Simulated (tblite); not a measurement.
Record of a relaxation.

C₄H₉NOSi₂.
Atom-mapped SMILES: `[CH3:1][SiH2:2]/[CH:3]=[C:4](\[C:5]#[N:6])[O:7][SiH3:8]` (hydrogens: H9, H10, H11 on C1; H12, H13 on Si2; H14 on C3; H15, H16, H17 on Si8)

Computed with GFN2-xTB (tblite), gas phase: L-BFGS steps from a force-field or distance-geometry start until the largest atomic force falls under 0.01 eV/Å. 10 of its 68 geometries are shown.

Step 0: E = -641.4588 eV, largest atomic force 2.185 eV/Å
```
atom  x, y, z in Å  |  force x, y, z in eV/Å
C1     -2.828    0.244    0.878   -0.989   0.690   0.947
Si2    -2.010   -0.773   -0.425   -0.429  -0.626  -1.101
C3     -0.216   -1.045   -0.057    0.257   0.242  -0.020
C4      0.789   -0.153   -0.106    0.657  -1.121   0.485
C5      0.583    1.220   -0.436   -0.004   1.317  -0.372
N6      0.410    2.337   -0.715    0.287  -2.096   0.548
O7      2.057   -0.659    0.221   -0.165   1.489  -0.396
Si8     3.458    0.245    0.233    0.056   0.110  -0.010
H9     -2.748   -0.221    1.867   -0.034   0.179  -0.207
H10    -3.905    0.367    0.662    0.556  -0.055   0.144
H11    -2.398    1.245    0.940   -0.040  -0.108   0.041
H12    -2.662   -2.110   -0.487    0.195   0.236   0.025
H13    -2.143   -0.136   -1.734   -0.007   0.058  -0.103
H14    -0.004   -2.072    0.205    0.488   0.114   0.062
H15     3.689    0.800   -1.125   -0.137  -0.138   0.355
H16     3.326    1.343    1.227   -0.047  -0.297  -0.294
H17     4.596   -0.622    0.614   -0.644   0.005  -0.105
```

Step 7: E = -641.7174 eV, largest atomic force 0.256 eV/Å
```
atom  x, y, z in Å  |  force x, y, z in eV/Å
C1     -2.852    0.263    0.897    0.109  -0.020  -0.084
Si2    -2.030   -0.770   -0.471    0.025  -0.038   0.056
C3     -0.212   -1.065   -0.059    0.092  -0.137   0.037
C4      0.808   -0.199   -0.084    0.037   0.123  -0.067
C5      0.595    1.158   -0.426   -0.113  -0.053   0.008
N6      0.421    2.258   -0.692   -0.034   0.246  -0.063
O7      2.081   -0.559    0.205    0.094  -0.216   0.090
Si8     3.478    0.299    0.224   -0.176  -0.061  -0.004
H9     -2.757   -0.202    1.874    0.018  -0.025  -0.007
H10    -3.908    0.384    0.690   -0.073   0.044   0.010
H11    -2.405    1.251    0.956   -0.008   0.036   0.006
H12    -2.648   -2.111   -0.493    0.072   0.133  -0.051
H13    -2.152   -0.115   -1.781    0.012  -0.032   0.086
H14     0.076   -2.066    0.221   -0.029  -0.192   0.036
H15     3.687    0.809   -1.121    0.084   0.144  -0.114
H16     3.323    1.349    1.218    0.057   0.185   0.058
H17     4.489   -0.671    0.608   -0.165  -0.138   0.004
```

Step 15: E = -641.7551 eV, largest atomic force 0.108 eV/Å
```
atom  x, y, z in Å  |  force x, y, z in eV/Å
C1     -2.842    0.273    0.893    0.067  -0.021  -0.016
Si2    -2.002   -0.765   -0.458   -0.097  -0.043  -0.019
C3     -0.192   -1.104   -0.051   -0.040   0.003   0.021
C4      0.806   -0.213   -0.085   -0.007   0.048  -0.006
C5      0.574    1.144   -0.429   -0.081  -0.021   0.000
N6      0.411    2.248   -0.691   -0.023   0.017  -0.012
O7      2.079   -0.557    0.211    0.026  -0.028   0.004
Si8     3.458    0.323    0.217   -0.018  -0.051   0.014
H9     -2.748   -0.202    1.865    0.013   0.016   0.047
H10    -3.902    0.396    0.694    0.010  -0.019  -0.042
H11    -2.404    1.264    0.959    0.031   0.014   0.010
H12    -2.628   -2.093   -0.517   -0.005  -0.010   0.002
H13    -2.138   -0.114   -1.763    0.063   0.037   0.005
H14     0.094   -2.109    0.231   -0.013  -0.004  -0.006
H15     3.707    0.859   -1.115    0.020   0.052  -0.049
H16     3.348    1.396    1.198    0.015   0.069   0.025
H17     4.372   -0.734    0.603    0.039  -0.060   0.024
```

Step 22: E = -641.7610 eV, largest atomic force 0.050 eV/Å
```
atom  x, y, z in Å  |  force x, y, z in eV/Å
C1     -2.828    0.271    0.895   -0.007   0.003   0.005
Si2    -2.007   -0.776   -0.460    0.031   0.015   0.020
C3     -0.198   -1.110   -0.044   -0.014  -0.007  -0.014
C4      0.795   -0.212   -0.083   -0.034  -0.011   0.008
C5      0.547    1.143   -0.428    0.019  -0.018   0.001
N6      0.389    2.247   -0.696   -0.045  -0.021   0.002
O7      2.073   -0.550    0.206   -0.036   0.026  -0.005
Si8     3.457    0.320    0.219    0.001  -0.004  -0.001
H9     -2.739   -0.192    1.875    0.006  -0.012  -0.018
H10    -3.886    0.393    0.684    0.008   0.015   0.020
H11    -2.387    1.262    0.959    0.020  -0.019  -0.032
H12    -2.637   -2.102   -0.524   -0.008   0.024  -0.017
H13    -2.107   -0.098   -1.757    0.012  -0.012   0.018
H14     0.088   -2.117    0.232    0.018   0.026   0.004
H15     3.716    0.877   -1.106    0.014  -0.010  -0.030
H16     3.362    1.410    1.187    0.002   0.004   0.035
H17     4.354   -0.754    0.607    0.014   0.002   0.004
```

Step 30: E = -641.7647 eV, largest atomic force 0.045 eV/Å
```
atom  x, y, z in Å  |  force x, y, z in eV/Å
C1     -2.816    0.269    0.895    0.004   0.010  -0.002
Si2    -2.006   -0.781   -0.461    0.045  -0.001  -0.005
C3     -0.200   -1.119   -0.040    0.005   0.003   0.007
C4      0.783   -0.210   -0.081   -0.007  -0.011   0.002
C5      0.515    1.139   -0.430    0.017  -0.010  -0.001
N6      0.330    2.238   -0.702   -0.028  -0.013   0.003
O7      2.065   -0.533    0.208   -0.019   0.011  -0.004
Si8     3.456    0.324    0.219    0.008  -0.011   0.009
H9     -2.725   -0.190    1.876    0.014   0.011  -0.016
H10    -3.875    0.408    0.695    0.019   0.011   0.005
H11    -2.355    1.251    0.939   -0.012   0.009   0.034
H12    -2.655   -2.094   -0.546   -0.010  -0.025  -0.014
H13    -2.074   -0.087   -1.750   -0.019  -0.001  -0.018
H14     0.099   -2.121    0.241   -0.008   0.012  -0.003
H15     3.730    0.871   -1.109   -0.011  -0.003   0.001
H16     3.376    1.407    1.197   -0.006   0.011   0.002
H17     4.345   -0.757    0.610    0.008  -0.002  -0.001
```

Step 37: E = -641.7659 eV, largest atomic force 0.031 eV/Å
```
atom  x, y, z in Å  |  force x, y, z in eV/Å
C1     -2.805    0.273    0.893   -0.008   0.010   0.021
Si2    -2.003   -0.783   -0.465    0.018   0.025   0.002
C3     -0.199   -1.122   -0.037    0.002   0.002  -0.012
C4      0.782   -0.211   -0.080    0.002  -0.014   0.002
C5      0.504    1.136   -0.432   -0.014  -0.012   0.010
N6      0.291    2.230   -0.704   -0.001  -0.005  -0.003
O7      2.063   -0.528    0.212   -0.005  -0.006   0.007
Si8     3.457    0.323    0.223    0.008  -0.003   0.000
H9     -2.711   -0.190    1.871    0.001  -0.009   0.006
H10    -3.863    0.418    0.698    0.005  -0.007  -0.004
H11    -2.344    1.256    0.947    0.020  -0.005  -0.013
H12    -2.659   -2.092   -0.561    0.005  -0.006   0.009
H13    -2.072   -0.089   -1.753   -0.009   0.005  -0.026
H14     0.101   -2.123    0.246   -0.008   0.012   0.000
H15     3.729    0.866   -1.107   -0.007   0.004   0.008
H16     3.377    1.408    1.200   -0.001  -0.002  -0.009
H17     4.347   -0.759    0.611   -0.009   0.011   0.002
```

Step 45: E = -641.7666 eV, largest atomic force 0.014 eV/Å
```
atom  x, y, z in Å  |  force x, y, z in eV/Å
C1     -2.796    0.275    0.893   -0.004   0.006   0.004
Si2    -2.000   -0.777   -0.471   -0.010   0.002   0.003
C3     -0.200   -1.124   -0.039   -0.003  -0.008  -0.011
C4      0.782   -0.213   -0.078   -0.004  -0.007   0.007
C5      0.496    1.131   -0.431    0.008   0.004   0.002
N6      0.270    2.221   -0.705    0.001   0.006  -0.003
O7      2.062   -0.530    0.220    0.003  -0.001   0.000
Si8     3.455    0.323    0.225    0.010   0.006   0.002
H9     -2.703   -0.192    1.870    0.007  -0.003  -0.007
H10    -3.854    0.423    0.700    0.003   0.005   0.000
H11    -2.330    1.255    0.949    0.006  -0.001   0.000
H12    -2.654   -2.087   -0.562   -0.006  -0.012   0.003
H13    -2.076   -0.088   -1.763    0.001   0.003   0.001
H14     0.095   -2.124    0.246    0.000  -0.008  -0.001
H15     3.724    0.866   -1.105   -0.006  -0.002   0.001
H16     3.377    1.411    1.199   -0.003   0.002   0.001
H17     4.347   -0.757    0.615   -0.005   0.006   0.001
```

Step 52: E = -641.7668 eV, largest atomic force 0.015 eV/Å
```
atom  x, y, z in Å  |  force x, y, z in eV/Å
C1     -2.791    0.277    0.892    0.008  -0.004  -0.002
Si2    -2.002   -0.777   -0.474   -0.007   0.002  -0.001
C3     -0.200   -1.127   -0.044   -0.007  -0.003   0.003
C4      0.782   -0.216   -0.076   -0.004  -0.006  -0.003
C5      0.496    1.128   -0.430   -0.009  -0.004  -0.001
N6      0.266    2.217   -0.706    0.008   0.009   0.000
O7      2.061   -0.530    0.225    0.000  -0.004   0.002
Si8     3.452    0.325    0.227    0.003   0.003   0.002
H9     -2.696   -0.196    1.867   -0.005   0.009   0.000
H10    -3.849    0.432    0.703    0.015   0.001   0.003
H11    -2.318    1.254    0.949   -0.001  -0.006   0.002
H12    -2.656   -2.089   -0.558   -0.001   0.010  -0.005
H13    -2.078   -0.086   -1.765   -0.002  -0.009   0.002
H14     0.090   -2.128    0.241    0.013  -0.001  -0.005
H15     3.717    0.867   -1.105   -0.004  -0.003   0.009
H16     3.374    1.415    1.200   -0.004  -0.002  -0.006
H17     4.346   -0.753    0.618   -0.002   0.007  -0.001
```

Step 60: E = -641.7673 eV, largest atomic force 0.013 eV/Å
```
atom  x, y, z in Å  |  force x, y, z in eV/Å
C1     -2.773    0.281    0.893    0.004  -0.003  -0.003
Si2    -2.004   -0.781   -0.479   -0.001  -0.007   0.000
C3     -0.203   -1.139   -0.056    0.003   0.005  -0.004
C4      0.775   -0.224   -0.074    0.009   0.003  -0.006
C5      0.490    1.121   -0.428    0.000   0.001   0.009
N6      0.270    2.212   -0.706   -0.001  -0.001   0.001
O7      2.053   -0.533    0.236    0.007  -0.001   0.000
Si8     3.440    0.331    0.235    0.000   0.004  -0.006
H9     -2.681   -0.196    1.865    0.000   0.006   0.006
H10    -3.829    0.454    0.709   -0.001  -0.002  -0.005
H11    -2.285    1.250    0.950    0.006  -0.001   0.003
H12    -2.668   -2.089   -0.558   -0.004   0.005  -0.004
H13    -2.085   -0.091   -1.771    0.001  -0.010   0.006
H14     0.094   -2.142    0.221   -0.010   0.004   0.002
H15     3.696    0.866   -1.101    0.004   0.003  -0.007
H16     3.360    1.427    1.199   -0.012  -0.004   0.002
H17     4.343   -0.737    0.629   -0.005  -0.004   0.005
```

Step 67: E = -641.7675 eV, largest atomic force 0.009 eV/Å
```
atom  x, y, z in Å  |  force x, y, z in eV/Å
C1     -2.765    0.282    0.893    0.003   0.000  -0.002
Si2    -2.005   -0.784   -0.480   -0.001  -0.005  -0.004
C3     -0.203   -1.142   -0.060    0.001   0.000   0.003
C4      0.774   -0.226   -0.074    0.001   0.004  -0.003
C5      0.489    1.120   -0.425    0.000   0.000   0.001
N6      0.271    2.211   -0.704   -0.002   0.000   0.005
O7      2.053   -0.534    0.238    0.001  -0.005  -0.008
Si8     3.437    0.335    0.235   -0.009  -0.001   0.000
H9     -2.677   -0.193    1.867    0.000  -0.005   0.003
H10    -3.820    0.461    0.709   -0.005   0.005   0.000
H11    -2.270    1.248    0.951    0.002   0.006  -0.002
H12    -2.675   -2.088   -0.560    0.002   0.001   0.004
H13    -2.087   -0.097   -1.772    0.000   0.000   0.000
H14     0.092   -2.145    0.214    0.001  -0.001   0.002
H15     3.691    0.868   -1.102    0.006   0.002   0.002
H16     3.348    1.430    1.200   -0.004   0.002  -0.001
H17     4.340   -0.732    0.634    0.004  -0.002   0.001
```

Task: Summarise the path.

Result: The energy falls by 0.3087 eV from step 0 to step 67; nine tenths of that is first reached at step 10. It falls at every step. The largest force goes from 2.185 to 0.009 eV/Å. Among the bonds C1–Si2 changes most, from 1.844 to 1.898 Å; the atoms move by 0.124 Å rms after alignment.

Task: Follow the three bonds and two angles with the largest change from start to end.

Result: 
```json
{"step": "0", "E above end (eV)": "0.3087", "largest force (eV/Å)": "2.185", "C1–Si2 (Å)": "1.844", "C4–O7 (Å)": "1.403", "O7–Si8 (Å)": "1.668", "O7–Si8–H17 (°)": "109.3", "C4–O7–Si8 (°)": "124.4"}
{"step": "3", "E above end (eV)": "0.1248", "largest force (eV/Å)": "0.840", "C1–Si2 (Å)": "1.893", "C4–O7 (Å)": "1.361", "O7–Si8 (Å)": "1.642", "O7–Si8–H17 (°)": "109.5", "C4–O7–Si8 (°)": "128.5"}
{"step": "6", "E above end (eV)": "0.0659", "largest force (eV/Å)": "0.306", "C1–Si2 (Å)": "1.893", "C4–O7 (Å)": "1.356", "O7–Si8 (Å)": "1.635", "O7–Si8–H17 (°)": "106.4", "C4–O7–Si8 (°)": "131.4"}
{"step": "9", "E above end (eV)": "0.0334", "largest force (eV/Å)": "0.200", "C1–Si2 (Å)": "1.904", "C4–O7 (Å)": "1.358", "O7–Si8 (Å)": "1.644", "O7–Si8–H17 (°)": "101.4", "C4–O7–Si8 (°)": "130.7"}
{"step": "12", "E above end (eV)": "0.0185", "largest force (eV/Å)": "0.156", "C1–Si2 (Å)": "1.899", "C4–O7 (Å)": "1.356", "O7–Si8 (Å)": "1.635", "O7–Si8–H17 (°)": "99.2", "C4–O7–Si8 (°)": "130.1"}
{"step": "15", "E above end (eV)": "0.0124", "largest force (eV/Å)": "0.108", "C1–Si2 (Å)": "1.900", "C4–O7 (Å)": "1.352", "O7–Si8 (Å)": "1.635", "O7–Si8–H17 (°)": "98.1", "C4–O7–Si8 (°)": "131.2"}
{"step": "17", "E above end (eV)": "0.0093", "largest force (eV/Å)": "0.091", "C1–Si2 (Å)": "1.897", "C4–O7 (Å)": "1.352", "O7–Si8 (Å)": "1.636", "O7–Si8–H17 (°)": "97.8", "C4–O7–Si8 (°)": "131.7"}
{"step": "20", "E above end (eV)": "0.0075", "largest force (eV/Å)": "0.065", "C1–Si2 (Å)": "1.897", "C4–O7 (Å)": "1.354", "O7–Si8 (Å)": "1.635", "O7–Si8–H17 (°)": "97.7", "C4–O7–Si8 (°)": "131.6"}
{"step": "23", "E above end (eV)": "0.0061", "largest force (eV/Å)": "0.050", "C1–Si2 (Å)": "1.900", "C4–O7 (Å)": "1.353", "O7–Si8 (Å)": "1.634", "O7–Si8–H17 (°)": "97.5", "C4–O7–Si8 (°)": "132.2"}
{"step": "26", "E above end (eV)": "0.0044", "largest force (eV/Å)": "0.073", "C1–Si2 (Å)": "1.898", "C4–O7 (Å)": "1.351", "O7–Si8 (Å)": "1.634", "O7–Si8–H17 (°)": "97.7", "C4–O7–Si8 (°)": "132.9"}
{"step": "29", "E above end (eV)": "0.0031", "largest force (eV/Å)": "0.048", "C1–Si2 (Å)": "1.896", "C4–O7 (Å)": "1.352", "O7–Si8 (Å)": "1.634", "O7–Si8–H17 (°)": "97.7", "C4–O7–Si8 (°)": "133.0"}
{"step": "32", "E above end (eV)": "0.0024", "largest force (eV/Å)": "0.034", "C1–Si2 (Å)": "1.898", "C4–O7 (Å)": "1.352", "O7–Si8 (Å)": "1.634", "O7–Si8–H17 (°)": "97.6", "C4–O7–Si8 (°)": "133.3"}
{"step": "35", "E above end (eV)": "0.0018", "largest force (eV/Å)": "0.035", "C1–Si2 (Å)": "1.898", "C4–O7 (Å)": "1.351", "O7–Si8 (Å)": "1.633", "O7–Si8–H17 (°)": "97.8", "C4–O7–Si8 (°)": "133.5"}
{"step": "38", "E above end (eV)": "0.0014", "largest force (eV/Å)": "0.040", "C1–Si2 (Å)": "1.897", "C4–O7 (Å)": "1.352", "O7–Si8 (Å)": "1.633", "O7–Si8–H17 (°)": "97.8", "C4–O7–Si8 (°)": "133.4"}
{"step": "41", "E above end (eV)": "0.0011", "largest force (eV/Å)": "0.020", "C1–Si2 (Å)": "1.898", "C4–O7 (Å)": "1.351", "O7–Si8 (Å)": "1.634", "O7–Si8–H17 (°)": "97.8", "C4–O7–Si8 (°)": "133.5"}
{"step": "44", "E above end (eV)": "0.0010", "largest force (eV/Å)": "0.019", "C1–Si2 (Å)": "1.898", "C4–O7 (Å)": "1.351", "O7–Si8 (Å)": "1.633", "O7–Si8–H17 (°)": "97.9", "C4–O7–Si8 (°)": "133.4"}
{"step": "47", "E above end (eV)": "0.0009", "largest force (eV/Å)": "0.015", "C1–Si2 (Å)": "1.897", "C4–O7 (Å)": "1.351", "O7–Si8 (Å)": "1.633", "O7–Si8–H17 (°)": "97.8", "C4–O7–Si8 (°)": "133.3"}
{"step": "50", "E above end (eV)": "0.0008", "largest force (eV/Å)": "0.017", "C1–Si2 (Å)": "1.898", "C4–O7 (Å)": "1.351", "O7–Si8 (Å)": "1.634", "O7–Si8–H17 (°)": "97.7", "C4–O7–Si8 (°)": "133.3"}
{"step": "52", "E above end (eV)": "0.0007", "largest force (eV/Å)": "0.015", "C1–Si2 (Å)": "1.898", "C4–O7 (Å)": "1.351", "O7–Si8 (Å)": "1.634", "O7–Si8–H17 (°)": "97.8", "C4–O7–Si8 (°)": "133.2"}
{"step": "55", "E above end (eV)": "0.0006", "largest force (eV/Å)": "0.021", "C1–Si2 (Å)": "1.897", "C4–O7 (Å)": "1.351", "O7–Si8 (Å)": "1.634", "O7–Si8–H17 (°)": "97.8", "C4–O7–Si8 (°)": "133.1"}
{"step": "58", "E above end (eV)": "0.0003", "largest force (eV/Å)": "0.023", "C1–Si2 (Å)": "1.897", "C4–O7 (Å)": "1.352", "O7–Si8 (Å)": "1.634", "O7–Si8–H17 (°)": "97.9", "C4–O7–Si8 (°)": "133.1"}
{"step": "61", "E above end (eV)": "0.0002", "largest force (eV/Å)": "0.013", "C1–Si2 (Å)": "1.898", "C4–O7 (Å)": "1.352", "O7–Si8 (Å)": "1.634", "O7–Si8–H17 (°)": "98.0", "C4–O7–Si8 (°)": "132.9"}
{"step": "64", "E above end (eV)": "0.0000", "largest force (eV/Å)": "0.016", "C1–Si2 (Å)": "1.898", "C4–O7 (Å)": "1.352", "O7–Si8 (Å)": "1.634", "O7–Si8–H17 (°)": "97.9", "C4–O7–Si8 (°)": "132.8"}
{"step": "67", "E above end (eV)": "0.0000", "largest force (eV/Å)": "0.009", "C1–Si2 (Å)": "1.898", "C4–O7 (Å)": "1.352", "O7–Si8 (Å)": "1.634", "O7–Si8–H17 (°)": "97.8", "C4–O7–Si8 (°)": "132.8"}
```

What follows is the cost of the whole relaxation. On one thread, Arm Neoverse N1 (aarch64), shared host with 64 logical CPUs at a one-minute load of 60, this took 0.9 s.
